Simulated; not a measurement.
Cl4+, configuration [Ne] 3s2 3p1 (the NIST ground configuration). Method: scalar-relativistic Kohn-Sham, r2SCAN, spin-unpolarised, spherical densities, finite nucleus; meta-GGA in the generalised Kohn-Sham scheme; Fermi nuclear charge, rms radius 3.3654 fm; computed with a radial shooting solver on a logarithmic mesh with Libxc functionals.

Radial electron density D(r) = 4 pi r^2 rho(r):

```
   r/bohr * D(r) (the largest magnitude, 19.6, reaches the edge; | marks zero)
 0.007306 |    *
 0.008303 |     *
 0.009437 |       *
  0.01073 |        *
  0.01219 |          *
  0.01385 |             *
  0.01575 |                *
  0.01804 |                    *
   0.0205 |                       *
   0.0233 |                            *
  0.02649 |                                *
   0.0301 |                                     *
  0.03421 |                                         *
  0.03889 |                                              *
   0.0442 |                                                 *
  0.05023 |                                                    *
  0.05755 |                                                      *
  0.06541 |                                                      *
  0.07434 |                                                     *
  0.08449 |                                                  *
  0.09603 |                                              *
   0.1091 |                                          *
    0.124 |                                      *
    0.141 |                                    *
   0.1602 |                                    *
   0.1836 |                                      *
   0.2086 |                                          *
   0.2371 |                                               *
   0.2695 |                                                   *
   0.3063 |                                                     *
   0.3482 |                                                    *
   0.3957 |                                                *
   0.4497 |                                        *
   0.5111 |                               *
   0.5856 |                      *
   0.6656 |               *
   0.7564 |          *
   0.8597 |        *
   0.9771 |       *
    1.111 |       *
    1.262 |       *
    1.435 |      *
     1.63 |    *
    1.868 |  *
    2.123 | *
    2.413 |*
    2.743 *
    3.117 *
    3.543 *
    4.026 *
    4.576 *
```

D(r) has 3 maxima, at r = 0.0618, 0.314, 1.12 bohr, and minima at 0.152, 1.01 bohr, inside which lie 2.17, 10.54 electrons.

Run time: the run behind this took 0.07 s of wall time on one thread (processor not recorded).
